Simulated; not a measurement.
All-electron atom: Hg IV in [Xe] 4f14 5d9 (the NIST ground configuration). All-electron calculation, scalar-relativistic Kohn-Sham, MS2 meta-GGA, spin-unpolarised, spherical densities, finite nucleus; meta-GGA in the generalised Kohn-Sham scheme; Fermi nuclear charge, rms radius 5.4648 fm. Program: a radial shooting solver on a logarithmic mesh with Libxc functionals.

X-ray form factor f0, the Fourier transform of the density (f0(0) = 77):

sin(theta)/lambda (1/angstrom),f0 (electrons)
0.05,76.319
0.1,74.383
0.15,71.470
0.2,67.943
0.25,64.149
0.3,60.356
0.4,53.391
0.5,47.563
0.6,42.749
0.8,35.113
1,29.076
1.25,23.258
1.5,19.241
2,14.874

Cost: the run behind this took 0.14 s on one thread (processor not recorded).
